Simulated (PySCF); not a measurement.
**Molecular orbitals of GeAt⁺**

TPSS at R = 2.506 Å; PySCF, scalar-relativistic core potentials, basis sets Ge cc-pVDZ-PP with ECP10, At cc-pVDZ-PP with ECP60. State: ¹Σ⁺ (singlet), closed shell. Only the outer orbitals are listed, counted within each symmetry, core potentials removing the inner ones.

```json
{"orbital": "7σ", "occ.": "2", "ε (eV)": "-25.64", "on Ge (%)": "6", "main shells (%)": "93 At s"}
{"orbital": "8σ", "occ.": "2", "ε (eV)": "-18.83", "on Ge (%)": "82", "main shells (%)": "82 Ge s, 12 At p"}
{"orbital": "9σ", "occ.": "2", "ε (eV)": "-13.24", "on Ge (%)": "46", "main shells (%)": "53 At p, 32 Ge p, 13 Ge s"}
{"orbital": "5π", "occ.": "2", "ε (eV)": "-12.74", "on Ge (%)": "16", "main shells (%)": "83 At p, 15 Ge p"}
{"orbital": "5π", "occ.": "2", "ε (eV)": "-12.74", "on Ge (%)": "16", "main shells (%)": "83 At p, 15 Ge p"}
{"orbital": "6π", "occ.": "0", "ε (eV)": "-9.59", "on Ge (%)": "83", "main shells (%)": "83 Ge p, 16 At p"}
{"orbital": "6π", "occ.": "0", "ε (eV)": "-9.59", "on Ge (%)": "83", "main shells (%)": "83 Ge p, 16 At p"}
{"orbital": "10σ", "occ.": "0", "ε (eV)": "-6.84", "on Ge (%)": "68", "main shells (%)": "66 Ge p, 30 At p"}
```

Task: Which are the highest filled and the lowest empty level, where do they sit, and how wide is the gap?

Result: Highest filled 5π at -12.74 eV (in %: 83 At p, 15 Ge p); lowest empty 6π at -9.59 eV (in %: 83 Ge p, 16 At p); the gap at TPSS is 3.15 eV.

```
bond order (Mayer)                                                                                                 : 1.97
⟨S²⟩                                                                                                               : 0.000
charge on Ge (Mulliken, basis-dependent)                                                                           : 0.66
charge on Ge (Löwdin, basis-dependent)                                                                             : 0.55
dipole moment (positive dipole points towards At; it is taken about the centre of mass and depends on that origin) : -4.29 D
```

These are scalar-relativistic numbers at best; spin–orbit coupling would shift them, the dissociation energy most.
